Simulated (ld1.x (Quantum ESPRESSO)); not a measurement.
Building the PAW potential for Pu (PBEsol, scalar-relativistic).

- Element: plutonium (Pu)
- Generator: ld1.x (Quantum ESPRESSO) 7.5
- Type: PAW
- Functional: PBEsol
- Relativity: scalar-relativistic
- Frozen core: [Xe] 4f14 5d10
- Valence charge: 16
- Reference configuration: 5f6 6s2 6p6 6d0 7s2 7p0
- Partial waves: 6s (bound): rcut 1.80, rcutus 2.35 bohr; 7s (bound): rcut 1.80, rcutus 2.35 bohr; 6p (bound): rcut 2.55, rcutus 3.00 bohr; 7p (bound, empty): rcut 2.55, rcutus 3.00 bohr; 6d (bound, empty): rcut 2.45, rcutus 3.10 bohr; 6d channel at 1.05 Ry: rcut 2.45, rcutus 3.10 bohr; 5f (bound): rcut 1.35, rcutus 1.45 bohr; 5f channel at 0.35 Ry: rcut 1.35, rcutus 1.45 bohr
- Local potential: all-electron potential smoothed inside 1.30 bohr (lloc = -2)
- Core correction: Bessel-smoothed model core inside 1.30 bohr
- Augmentation charge: BESSEL, radius 1.25 bohr

What the tests gave:

| Property | Result |
| --- | --- |
| Ghost test | ghost state, extra bound levels that the all-electron valence spectrum of the same l lacks: s at -120.8 eV (p not tested); a true bound ghost makes a file unfit for plane-wave use (spherical-Bessel basis up to 400 Ry, 20 bohr box) |
| Configuration tests | test run stopped at test 3 of 7 (negative rho) |
| Lowest eigenvalue of the overlap operator | -0.33 (p channel); it is negative, so in a basis up to 400 Ry S is not positive definite and the file is unfit for use |

Note: ghost state, extra bound levels that the all-electron valence spectrum of the same l lacks: s at -120.8 eV (p not tested). A true bound ghost makes a file unfit for plane-wave use. Its overlap operator is not positive definite in a basis up to 400 Ry (lowest eigenvalue p -0.33), so the file is unfit for use: the generalised eigenproblem breaks down once the basis is large enough, and its test numbers describe a broken file.

Generation and tests took about 3.3 s on one core of a shared server CPU.
